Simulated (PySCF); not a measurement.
Computed structure and properties of Sm(NCS)2

System: Sm(NCS)2 (singlet in the valence; each metal's 4f electrons, 6 of them, lie in its core potential, out of spins and levels); start: template (C2v). Method: PySCF 2.14.0, RKS PBE0, Sm lcecp-0-SVP with ECP52, N def2-SVP, C def2-SVP, S def2-SVP; non-relativistic Hamiltonian with scalar-relativistic core potentials where named; density fitting; no spin-orbit coupling.

Input of the relaxation:

```python
mol = gto.M(atom='''
Sm    -0.00000    -0.00000    -0.76345
N      2.30680    -0.00000     0.26895
C      3.39300    -0.00000     0.75505
S      4.86250    -0.00000     1.41265
N     -2.30680     0.00000     0.26895
C     -3.39300     0.00000     0.75505
S     -4.86250     0.00000     1.41265''',
    basis={'Sm': 'lcecp-0-SVP', 'N': 'def2-SVP', 'C': 'def2-SVP', 'S': 'def2-SVP'},
    ecp={'Sm': 'lcecp-0-SVP'},
    charge=0, spin=0)
mf = dft.RKS(mol, xc='PBE0')
mf.grids.atom_grid = (50, 194)  # f atoms: unpruned, at least (60, 302)
mf = mf.density_fit()  # fitting sets: Sm AutoAux, N def2-universal-JKFIT, C def2-universal-JKFIT, S def2-universal-JKFIT
mf.conv_tol = 1e-08; mf.max_cycle = 55
mf.kernel(dm0)  # dm0: converged density of the start geometry
# quasi-Newton relaxation in Cartesian coordinates to a largest gradient under 0.00045 Eh/bohr, steps kept in the point group
```

Run from Python with OMP_NUM_THREADS=2; the lines above give its settings. Where DIIS fails, smearing, a level shift and second-order steps follow.
It took 60 s on 2 threads of Arm Neoverse V1 (shared host), from the converged density of the start.

Course of the relaxation:

```
step  energy above end (eV)  largest force component within the symmetry (eV/Å)
   0                 0.2559                                               1.671
   1                 0.1080                                               0.820
   2                 0.0024                                               0.294
   3                 0.0008                                               0.033
   4                 0.0007                                               0.019
   5                 0.0006                                               0.024
   6                 0.0003                                               0.034
   7                 0.0000                                               0.020
   8                 0.0000                                               0.004
```

Relaxed geometry (C2v):

```xyz
7

Sm    0.0000    0.0000   -0.6935
N     2.1630    0.0000    0.2549
C     3.2548    0.0000    0.7500
S     4.7102    0.0000    1.3967
N    -2.1630    0.0000    0.2549
C    -3.2548    0.0000    0.7500
S    -4.7102    0.0000    1.3967
```

| contact | Å |
| --- | --- |
| Sm1–N2 (NCS) | 2.362 |
| Sm1–N5 (NCS) | 2.362 |

On the finer grid (75, 302):

```yaml
HOMO: not given (4f levels lie in the core)
LUMO: not given (4f levels lie in the core)
Dipole_about_the_centre_of_mass: 7.89 D
Set_of_Mulliken_populations_of_Sm1_outside_the_core_potential: s 2.13, p 6.13, d 0.58, f 0.03
D3_BJ_dispersion_energy_not_in_the_energies: -0.186 eV
```

```
atom  Mulliken (e)  Löwdin (e)  spin (e)
 Sm1          1.14        0.97      0.00
  N2         -0.38       -0.33      0.00
  C3          0.03       -0.13      0.00
  S4         -0.23       -0.03      0.00
  N5         -0.38       -0.33      0.00
  C6          0.03       -0.13      0.00
  S7         -0.23       -0.03      0.00
```

The 4f levels lie in the core potential and are missing. Their spin isn't counted.

On the grid (50, 194), as all that follows. Harmonic modes: a minimum within the noise of the softest modes; lowest 15 cm⁻¹ (negative: unstable), highest 2128 cm⁻¹, zero-point energy 0.554 eV.

Taking off one NCS (charge -1, singlet; the rest: singlet) in vacuum, both parts rigid, costs 6.69 eV; the small basis without counterpoise inflates it. Most of it is the attraction of opposite charges; other ways to part are cheaper, and one spin state was tried for the rest.

Rigid scan of NCS along the line from its metal:

(distance to N2 (Å), energy (eV)): (2.06, 0.663), (2.16, 0.258), (2.26, 0.057), (2.36, 0.000), (2.46, 0.043), (2.56, 0.153), (2.76, 0.486), (3.06, 1.081), (3.46, 1.830), (3.96, 2.571)

One start shape was tried, so this needn't be the lowest isomer.

An lcecp potential fixes the number of 4f electrons, so in runs with it no electron can move into or out of that shell.
